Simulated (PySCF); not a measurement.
HCu, triplet (typed; the unrestricted solution is spin-contaminated), at a GFN2-xTB geometry (such geometries of metal compounds can be far from the true shape) (the multiplicity is a formal guess); HF/STO-3G run with PySCF.

Starting point, a job that works:

Input for PySCF:
```python
from pyscf import gto, scf

mol = gto.M(
    atom='''
Cu   -0.000000   -0.000000   -0.052231
H     0.000000    0.000000    1.514692
''',
    basis='sto-3g',
    charge=0,
    spin=2,
    verbose=4,
)

mf = scf.UHF(mol)
mf.kernel()
```

It converges to -1620.95380 Eh.

Edit:
```diff
 mf = scf.UHF(mol)
+mf.max_cycle = 2
 mf.kernel()
```

What happens when this is run?

max_cycle is too small for the SCF. The run doesn't converge: `SCF not converged.`.

Edit:
```diff
 mf = scf.UHF(mol)
-mf.kernel()
+mf.kernel
+print('E =', mf.e_tot)
```

What does the program do after this edit?

mf.kernel was named but not called. No SCF is run; the script ends without an error and prints an energy of 0.

Edit:
```diff
     atom='''
-Cu   -0.000000   -0.000000   -0.052231
-H     0.000000    0.000000    1.514692
+Cu   -0.00000000   -0.00000000   -0.05223077
 ''',
```

Predict the outcome of the edited job.

The line of atom 2 (H) was lost. The program stops before any SCF cycle: `RuntimeError: Electron number 29 and spin 2 are not consistent`.
